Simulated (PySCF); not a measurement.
Species: C₄H₈FNSi₂.
Structure used (GFN2-xTB), in Å, numbered top down from 1:
```
atom  x, y, z in Å
C1     2.691    0.013    0.984
C2     1.812    0.147    0.182
C3     0.742    0.283   -0.775
Si4   -0.505    1.620   -0.195
N5    -1.488    0.541    0.748
Si6   -1.297   -1.167    0.540
C7    -0.016   -1.045   -0.881
F8    -0.712   -1.056   -2.090
H9     3.471   -0.092    1.677
H10    1.178    0.521   -1.751
H11    0.111    2.631    0.662
H12   -1.238    2.201   -1.322
H13   -2.193    0.905    1.365
H14   -0.726   -1.801    1.729
H15   -2.521   -1.806    0.062
H16    0.682   -1.887   -0.948
```

Method used: TDDFT CAM-B3LYP/def2-SVPD, vertical, gas phase, core orbitals frozen in the response in PySCF 2.14.0, density-fitted response routines.

Ground-to-excited transition dipoles (e·a0, same axes as the geometry; the sign carries no meaning), for the states with f of 0.002 or more among the lowest 8:

```csv
state,E (hartree),μx,μy,μz
S1,0.2294,-0.110,-0.036,-0.139
S3,0.2483,0.224,-0.189,0.073
S6,0.2608,0.229,-0.161,0.120
S7,0.2661,-0.046,0.174,-0.079
S8,0.2703,0.163,-0.321,-0.138
```

(1) Work out the oscillator strengths.

(2) Which bond between heavy atoms lies closest to the direction of the S8 transition dipole?

(3) What angle do the transition dipoles of S3 and S6 make?

(4) What peak molar absorption coefficient would the strongest computed level give as a lone Gaussian band 0.4 eV wide at half height?

Results:

(1) f = (2/3) ΔE |μ|² with ΔE in hartree (27.2114 eV).

```json
{"state": "S1", "|μ|² (au)": "0.033", "|μ| (D)": "0.46", "f": "0.005"}
{"state": "S3", "|μ|² (au)": "0.091", "|μ| (D)": "0.77", "f": "0.015"}
{"state": "S6", "|μ|² (au)": "0.092", "|μ| (D)": "0.77", "f": "0.016"}
{"state": "S7", "|μ|² (au)": "0.039", "|μ| (D)": "0.50", "f": "0.007"}
{"state": "S8", "|μ|² (au)": "0.149", "|μ| (D)": "0.98", "f": "0.027"}
```

(2) C3–Si4, at 16° from it; next N5–Si6 at 24°.

(3) |cos θ| = |μa·μb| / (|μa| |μb|) = 0.98, so θ ≈ 10° (taken between 0 and 90°, since the signs are arbitrary).

(4) ε(max) = 2.175×10⁸ f / FWHM, with the width in cm⁻¹. S8: 2.175×10⁸ × 0.0268 / 3226 ≈ 1800 L mol⁻¹ cm⁻¹.

One conformer stands for the species.

Time and hardware: the TDDFT CAM-B3LYP/def2-SVPD run behind this (16 atoms in its input) took 2.8 min (wall time) on one thread of Arm Neoverse V1, with a peak memory of 1 GiB. The host was shared with other jobs, which can slow a run.
